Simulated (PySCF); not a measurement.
# Atomic charges against the basis set

C₂H₇FOSi₂.
SMILES with atom numbers: `[F:1]/[CH:2]=[CH:3]/[SiH2:4][O:5][SiH3:6]` (hydrogens: H7 on C2; H8 on C3; H9, H10 on Si4; H11, H12, H13 on Si6)

PBE0 throughout (PySCF), one geometry, spherical d and f functions. Isolated species at its PBE0-D3(BJ)/def2-SVP geometry (one conformer only). The first 7 of 10 kinds of atom are listed.

Mulliken charges (e):

```tsv
basis	functions	F1	C2	C3	Si4	O5	Si6	H7
STO-3G	45	-0.070	+0.015	-0.308	+0.748	-0.538	+0.661	+0.080
6-31G	76	-0.305	+0.183	-0.522	+1.007	-0.982	+0.860	+0.199
pcSseg-0	76	-0.344	+0.224	-0.863	+1.191	-1.046	+0.821	+0.245
6-31G*	106	-0.287	+0.193	-0.440	+0.702	-0.695	+0.596	+0.183
cc-pVDZ	127	-0.161	+0.181	-0.229	+0.544	-0.527	+0.445	+0.042
def2-SVP	127	-0.198	+0.208	-0.328	+0.697	-0.602	+0.585	+0.051
aug-cc-pVDZ	209	-0.451	+1.006	+0.097	+0.266	-1.044	-0.228	-0.328
6-311+G(2d,p)	220	-0.269	+0.024	-0.256	+0.879	-0.974	+0.683	+0.149
def2-TZVP	240	-0.172	+0.087	-0.283	+0.394	-0.411	+0.278	+0.127
cc-pVTZ	286	-0.151	+0.131	-0.284	+0.364	-0.344	+0.264	+0.099
IGLO-III	298	-0.227	+0.157	-0.353	+0.972	-0.675	+0.851	+0.097
pcSseg-2	328	-0.242	+0.246	-0.329	+0.881	-0.757	+0.787	+0.056
```

IAO charges (e):

```json
{"basis": "STO-3G", "functions": "45", "F1": "-0.085", "C2": "+0.026", "C3": "-0.471", "Si4": "+0.896", "O5": "-0.711", "Si6": "+0.774", "H7": "+0.118"}
{"basis": "6-31G", "functions": "76", "F1": "-0.241", "C2": "+0.149", "C3": "-0.498", "Si4": "+0.876", "O5": "-0.807", "Si6": "+0.699", "H7": "+0.164"}
{"basis": "pcSseg-0", "functions": "76", "F1": "-0.228", "C2": "+0.157", "C3": "-0.514", "Si4": "+0.888", "O5": "-0.808", "Si6": "+0.696", "H7": "+0.156"}
{"basis": "6-31G*", "functions": "106", "F1": "-0.248", "C2": "+0.188", "C3": "-0.532", "Si4": "+1.001", "O5": "-0.863", "Si6": "+0.837", "H7": "+0.150"}
{"basis": "cc-pVDZ", "functions": "127", "F1": "-0.248", "C2": "+0.184", "C3": "-0.529", "Si4": "+0.992", "O5": "-0.860", "Si6": "+0.828", "H7": "+0.151"}
{"basis": "def2-SVP", "functions": "127", "F1": "-0.248", "C2": "+0.187", "C3": "-0.527", "Si4": "+1.006", "O5": "-0.859", "Si6": "+0.846", "H7": "+0.147"}
{"basis": "aug-cc-pVDZ", "functions": "209", "F1": "-0.264", "C2": "+0.182", "C3": "-0.527", "Si4": "+0.997", "O5": "-0.868", "Si6": "+0.829", "H7": "+0.157"}
{"basis": "6-311+G(2d,p)", "functions": "220", "F1": "-0.265", "C2": "+0.183", "C3": "-0.537", "Si4": "+1.031", "O5": "-0.886", "Si6": "+0.864", "H7": "+0.158"}
{"basis": "def2-TZVP", "functions": "240", "F1": "-0.264", "C2": "+0.188", "C3": "-0.542", "Si4": "+1.042", "O5": "-0.891", "Si6": "+0.876", "H7": "+0.155"}
{"basis": "cc-pVTZ", "functions": "286", "F1": "-0.261", "C2": "+0.187", "C3": "-0.540", "Si4": "+1.028", "O5": "-0.884", "Si6": "+0.860", "H7": "+0.155"}
{"basis": "IGLO-III", "functions": "298", "F1": "-0.266", "C2": "+0.185", "C3": "-0.540", "Si4": "+1.040", "O5": "-0.889", "Si6": "+0.873", "H7": "+0.157"}
{"basis": "pcSseg-2", "functions": "328", "F1": "-0.265", "C2": "+0.188", "C3": "-0.541", "Si4": "+1.040", "O5": "-0.889", "Si6": "+0.874", "H7": "+0.156"}
```

Problem. Which scheme is steadiest as the basis changes?

Solution. Largest range over the bases for any column: IAO 0.18 e, Mulliken 1.09 e. IAO charges move least and Mulliken charges most, counted in e. Without the minimal STO-3G basis the ranges are IAO 0.18, Mulliken 1.09 e.

Problem. How much do the charges still move between the two largest bases, IGLO-III and pcSseg-2?

Solution. At most, over all atoms: Mulliken 0.090 e, IAO 0.003 e.

Problem. What do the same runs give for the total energy, the frontier levels and the dipole moment?

Solution. 
```csv
basis,energy (Eh),HOMO (eV),LUMO (eV),μ (D)
STO-3G,-823.8407,-3.98,3.81,0.66
6-31G,-833.8008,-7.55,0.11,1.63
pcSseg-0,-832.7102,-7.76,-0.07,1.64
6-31G*,-833.9511,-7.48,0.18,0.79
cc-pVDZ,-833.9964,-7.59,0.00,0.81
def2-SVP,-833.6234,-7.69,-0.10,0.91
aug-cc-pVDZ,-834.0190,-7.77,-0.46,0.94
"6-311+G(2d,p)",-834.1029,-7.80,-0.45,0.98
def2-TZVP,-834.1356,-7.78,-0.30,0.83
cc-pVTZ,-834.1238,-7.75,-0.23,0.79
IGLO-III,-834.1383,-7.80,-0.36,0.88
pcSseg-2,-834.1471,-7.81,-0.36,0.99
```

The dipole is fixed by the density alone, so its range of 0.98 D shows that the density itself changes with the basis, not only its division among atoms.

Time and hardware: 12 timed runs behind this (inputs of 13 atoms) took 3.7 to 43 s of wall time each (median 14 s), on one thread of Arm Neoverse V1 or Arm Neoverse V2. Among them: PBE0/STO-3G NMR shielding, 3.7 s; PBE0/6-31G NMR shielding, 6.8 s; PBE0/def2-SVP NMR shielding, 8.3 s; PBE0/aug-cc-pVDZ NMR shielding, 20 s; PBE0/IGLO-III NMR shielding, 30 s; PBE0/pcSseg-2 NMR shielding, 43 s. Each time covers all that its run computed. The hosts were shared with other jobs.
